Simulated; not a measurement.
Neutral meitnerium, configuration [Rn] 5f14 6d7 7s2 (a chosen configuration; the ground configuration is not known). All-electron calculation, scalar-relativistic Kohn-Sham, BLYP, spin-polarised, spherical densities, finite nucleus; open shells are filled with parallel spins first (spin-orbit coupling, left out, can overturn this in heavy ions); Fermi nuclear charge, rms radius 6.02 fm (estimated from 0.836 A^(1/3) + 0.57 fm). Program: a radial shooting solver on a logarithmic mesh with Libxc functionals.

Normalised radial functions P(r) = r R(r), r in bohr:

r,6p down,7s up,7s down
0.000542,0.0020,0.0328,0.0314
0.0007405,0.0033,0.0388,0.0371
0.001012,0.0053,0.0451,0.0431
0.001382,0.0085,0.0515,0.0493
0.001888,0.0136,0.0573,0.0548
0.0026,0.0218,0.0615,0.0588
0.003552,0.0343,0.0621,0.0594
0.004853,0.0531,0.0570,0.0545
0.00663,0.0802,0.0433,0.0414
0.009057,0.1168,0.0189,0.0181
0.01247,0.1620,-0.0171,-0.0163
0.01704,0.2036,-0.0567,-0.0542
0.02328,0.2207,-0.0854,-0.0817
0.0318,0.1788,-0.0800,-0.0765
0.04345,0.0482,-0.0223,-0.0214
0.05983,-0.1555,0.0726,0.0694
0.08174,-0.2949,0.1232,0.1178
0.1117,-0.1896,0.0460,0.0440
0.1526,0.1714,-0.1174,-0.1123
0.2101,0.4098,-0.1467,-0.1403
0.287,0.0812,0.0714,0.0684
0.3921,-0.4948,0.2321,0.2219
0.5357,-0.4423,0.0095,0.0088
0.7318,0.3586,-0.3202,-0.3062
1.008,1.0227,-0.2276,-0.2160
1.377,0.9501,0.2504,0.2420
1.881,0.5019,0.6456,0.6227
2.57,0.1601,0.6828,0.6730
3.511,0.0293,0.4596,0.4747
4.835,0.0025,0.2032,0.2255
6.605,0.0001,0.0580,0.0705
9.023,0.0000,0.0094,0.0129

6p down: eigenvalue -49.739 eV, 4 radial nodes at r = 0.0471, 0.133, 0.299, 0.647 bohr, <r> = 1.26 bohr, 90 % of the charge inside 1.80 bohr. 7s up: eigenvalue -8.409 eV, 6 radial nodes at r = 0.0108, 0.0471, 0.122, 0.264, 0.540, 1.18 bohr, <r> = 2.67 bohr, 90 % of the charge inside 3.93 bohr. 7s down: eigenvalue -7.401 eV, 6 radial nodes at r = 0.0108, 0.0471, 0.122, 0.264, 0.540, 1.18 bohr, <r> = 2.76 bohr, 90 % of the charge inside 4.09 bohr.

The run behind this took 0.42 s of wall time on one thread (processor not recorded).
